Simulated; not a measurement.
**Ligand exchange through a proton shuttle**

Start structure (Si$_{2}$H$_{6}$Cl$_{2}$OF$_{2}$, closed shell), relaxed at PBE0-D4/def2-TZVP:

```xyz
13
angstrom
Si -0.3069 -1.4553 0.0186
Si -0.5106 -0.3337 -2.0225
Cl 0.1476 -3.4287 -0.2728
Cl -1.9647 -1.3570 1.1960
F 0.9079 -0.8987 0.9141
H -0.0011 1.7335 0.9131
F -0.5359 1.6393 0.1244
H 1.7307 2.1753 2.1722
O 0.9352 1.6372 2.1775
H -1.7401 0.4872 -2.0397
H 0.7115 0.4737 -2.2508
H -0.5973 -1.3903 -3.0659
H 1.2235 0.7174 2.1361
```

The step: Si₂H₃Cl₂F ([F][Si]([SiH3])([Cl])[Cl]) + H₂O + HF → SiCl₂F₂ ([F][Si]([F])([Cl])[Cl]) + SiH₄ + H₂O; bonds formed: Si1–F7, Si2–H8, H6–O9; bonds broken: Si1–Si2, H6–F7, H8–O9. Basis: def2-TZVPP and def2-QZVPP; cores frozen in the correlated methods. Extrapolation: Hartree–Fock as exp(−7.88 √X), correlation as X^−2.97. Energies below are by CCSD(T) at an estimated basis limit (MP2 extrapolated from triple and quadruple zeta, plus CCSD(T) − MP2 in triple zeta).

Task: What are the electronic barrier and the energy of the step, from the start structure to the end structure? (An estimate is asked for; the value comes from the calculation.)

Result: Computed: Barrier 1.823 eV; step energy -1.045 eV (downhill); reverse barrier, their difference, 2.868 eV. Barrier and step energy count from the start structure, the reverse barrier from the end structure.

The saddle point: One imaginary mode of 672i cm⁻¹.
```
   pair  start (Å)  saddle (Å)  end (Å)
 Si1–F7       3.10        1.70     1.57
 Si2–H8       5.38        1.94     1.49
  H6–O9       1.58        0.99     0.96
Si1–Si2       2.34        2.51     4.58
  H6–F7       0.96        1.75     2.86
  H8–O9       0.96        1.18     3.01
```

Zero-point energy (harmonic, PBE0-D4): ZPE is 1.882 eV at the start and 1.812 eV at the saddle, so the barrier goes from 1.823 to 1.754 eV.

No T1 diagnostic of these runs exceeds 0.012.

Labels in which every atom is bracketed show which atoms are joined, not bond orders.

For scale, one of the runs: CCSD(T)/def2-TZVPP, 345 basis functions, launched by `dft run in.yaml --threads 4 --pin off --events-out ev --progress --plain --max-ram 66560MiB --backend cuda --devices 0, --max-vram 37GiB`. Time: 14 s of wall clock on 4 CPU threads of an AMD EPYC 7R13 and a share of one NVIDIA H100; the host was shared. Peak host memory: 0.85 GiB.
